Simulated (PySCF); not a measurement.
# Correlation energy of Rn³⁺ (radon, charge +3)

[Xe] 4f14 5d10 6s2 6p3, high-spin 4S determinant. All numbers are calculated (PySCF 2.14, scalar relativity by spin-free X2C-1e, in aug-cc-pwCVTZ-DK3 with one added diffuse shell each of s, d, f type (12s10p9d6f1g, 138 functions)). Frozen: [Xe] 4f14 5d10; 5 electrons correlated.

MP2 pair energies summed by pair of shells (mhartree):

```json
{"pair": "6s-6p", "energy": "-38.72", "share (%)": "66.3"}
{"pair": "6p-6p", "energy": "-12.53", "share (%)": "21.5"}
{"pair": "6s-6s", "energy": "-7.10", "share (%)": "12.2"}
```

Total MP2 correlation energy: -58.35 mhartree.

Same-spin part -15.46 and opposite-spin part -42.89 mhartree; SCS-MP2 scales them by 1/3 and 6/5 to -56.62 mhartree.

Spin-orbit coupling is strong in this species, so the high-spin LS determinant is a model state.
